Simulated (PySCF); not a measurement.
Delta-SCF ions had no search for a lower state. 

Z-matrix (Å, degrees):
```
O
Zn 1 1.9685
O 2 1.9665 1 111.47
C 3 1.2733 2 130.91 1 -0.42
O 4 1.2757 3 125.92 2 -0.02
C 4 1.5062 3 118.24 2 179.97
C 6 1.3504 4 119.01 3 0.00
H 7 1.0998 6 120.18 4 0.03
H 7 1.1013 8 118.64 6 -179.97
C 6 1.5028 7 124.23 8 179.99
H 10 1.1066 6 111.37 7 -0.05
H 10 1.1093 11 109.00 6 -122.49
H 10 1.1093 11 108.98 12 -114.98
O 2 1.9683 3 107.47 4 121.92
C 14 1.2758 2 130.81 3 -121.68
O 15 1.2732 14 125.92 2 -0.71
C 15 1.5062 16 118.25 14 179.99
C 17 1.3504 15 119.00 16 -1.22
H 18 1.0998 17 120.19 15 0.07
H 18 1.1013 19 118.63 17 179.95
C 17 1.5028 18 124.24 19 -179.97
H 21 1.1066 17 111.37 18 0.11
H 21 1.1092 22 109.02 17 122.57
H 21 1.1094 22 108.95 23 114.96
Zn 16 1.9664 15 131.07 14 -0.23
O 25 1.9664 16 107.73 15 -121.34
C 26 1.2732 25 131.06 16 121.91
O 27 1.2758 26 125.92 25 0.94
C 27 1.5062 26 118.26 25 -179.07
C 29 1.3504 27 119.00 26 -0.37
H 30 1.0998 29 120.18 27 0.00
H 30 1.1012 31 118.63 29 179.99
C 29 1.5028 30 124.24 31 -179.95
H 33 1.1066 29 111.37 30 0.05
H 33 1.1093 34 109.00 29 122.55
H 33 1.1093 34 108.97 35 114.96
O 25 1.9682 16 107.47 15 123.06
C 37 1.2757 25 130.94 16 -121.83
O 38 1.2733 37 125.92 25 0.34
C 38 1.5062 39 118.26 37 179.99
C 40 1.3504 38 119.02 39 -1.05
H 41 1.0998 40 120.18 38 0.11
H 41 1.1013 42 118.64 40 179.93
C 40 1.5028 41 124.23 42 179.95
H 44 1.1066 40 111.37 41 0.04
H 44 1.1093 45 109.01 40 122.53
H 44 1.1094 45 108.96 46 114.97
Zn 39 1.9659 38 130.99 37 -0.58
O 48 1.9666 39 107.72 38 -122.18
C 49 1.2731 48 131.10 39 120.65
O 50 1.2758 49 125.91 48 0.62
C 50 1.5062 49 118.25 48 -179.40
C 52 1.3504 50 119.00 49 0.59
H 53 1.0998 52 120.18 50 0.00
H 53 1.1013 54 118.63 52 -179.95
C 52 1.5028 53 124.24 54 180.00
H 56 1.1066 52 111.37 53 -0.13
H 56 1.1093 57 109.01 52 -122.52
H 56 1.1093 57 108.97 58 -114.96
Zn 28 1.9683 27 130.82 26 -0.43
O 60 1.9668 28 107.54 27 -122.80
C 61 1.2732 60 131.00 28 121.19
O 62 1.2758 61 125.92 60 -0.14
C 62 1.5062 61 118.24 60 179.84
C 64 1.3505 62 119.00 61 0.10
H 65 1.0998 64 120.18 62 0.07
H 65 1.1013 66 118.64 64 -180.00
C 64 1.5028 65 124.24 66 179.95
H 68 1.1066 64 111.37 65 -0.12
H 68 1.1093 69 108.98 64 122.51
H 68 1.1093 69 108.99 70 114.97
```
Charge 0, multiplicity 1.

**Question.** Give the dipole moment, vertical ionisation energy (Delta-SCF) and HOMO–LUMO gap at the level PBE0-D3(BJ)/def2-SVP // PBE-D3(BJ)/def2-SVP (PySCF).

**Answer.** 
* **dipole moment**: 0.06 D
* **vertical ionisation energy (Delta-SCF)**: 8.48 eV
* **HOMO–LUMO gap**: 6.41 eV
